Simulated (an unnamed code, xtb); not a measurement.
PBE against CCSD(T) for [BH3N]+, multiplicity 1. Each level is taken at its own relaxed geometries (xtb for GFN2-xTB; the unnamed code for the rest; where no basis is named, def2-TZVP; correlated levels with the program's default frozen cores; DFT functionals carry a dispersion term only where D3 is named; B3LYP without a tag has the VWN-RPA local term).

The structure compared is the lowest at CCSD(T) among those that both levels reach and that pass the checks made (modes over 15 cm⁻¹, clear bonding, no singlet with degenerate open orbitals and, where defined, T1 under 0.022 for singlets or 0.03 for open shells and <S²> within 0.1 of the pure value). Its geometry at CCSD(T):

```xyz
5

B      0.7752    -0.0939    -0.0143
N     -0.5350     0.0648     0.0099
H      1.9399    -0.2349    -0.0358
H     -0.9860     0.9759     0.1177
H     -1.1940    -0.7119    -0.0775
```
Charge +1, spin multiplicity 1.

```csv
quantity,GFN2-xTB,B3LYP/6-31G*,HF/STO-3G,HF,PBE,CAM-B3LYP,MP2,CCSD(T),PBE − CCSD(T)
mean B–H bond (Å),1.150,1.173,1.168,1.164,1.179,1.169,1.170,1.173,+0.006
mean N–B bond (Å),1.294,1.320,1.314,1.307,1.319,1.307,1.318,1.320,-0.001
mean N–H bond (Å),1.026,1.025,1.035,1.006,1.029,1.021,1.021,1.022,+0.007
highest mode (cm⁻¹),3251,3524,4022,3733,3433,3521,3536,3518,-85
harmonic zero-point energy (kcal/mol),21.12,22.76,25.95,24.04,22.04,22.77,22.70,22.57,-0.54
```

The ab initio and DFT runs are restricted. Only some starts were tried; other isomers or loose complexes may lie lower. Modes are matched by rank, not by symmetry. 

CCSD(T) is a level with limits of its own, so these are differences from it and not errors. Differences are taken before rounding.
Bonds are judged by distance (1.2 times the sum of covalent radii, 1.32 for bridging hydrogen, 1.5 where pieces are held stiffly; atoms across a flat four-ring of two O, N, S or halogen bridges, and doubly bridged s-block atoms, are not joined).
